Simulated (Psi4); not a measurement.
Someone meant to run SVWN/pcseg-1 in Psi4 on arsine (H3As), singlet, geometry from GFN2-xTB.

Psi4 was given this input:
```
memory 2 GB

molecule {
0 1
As
H  1 1.495885
H  1 1.495885 2 89.259194
H  1 1.495885 3 89.259194 2 89.268651

set basis pcseg-1

energy('svwn')
print_variables()
```

What the program printed (banner, timings and long lists left out):

```
Traceback (most recent call last):
  File "psi4", line 375, in <module>

  File "<string>", line 15
SyntaxError: '{' was never closed

!--------------------------------!
!                                !
!  '{' was never closed          !
!                                !
!--------------------------------!
```

Question: Diagnose this run.

Answer: The molecule block isn't closed. The program stops before any SCF cycle: `SyntaxError: '{' was never closed`. Mend: close it with }.
```diff
 H  1 1.495885 3 89.259194 2 89.268651
+}
```
The mended run converges to -2234.85623 Eh.
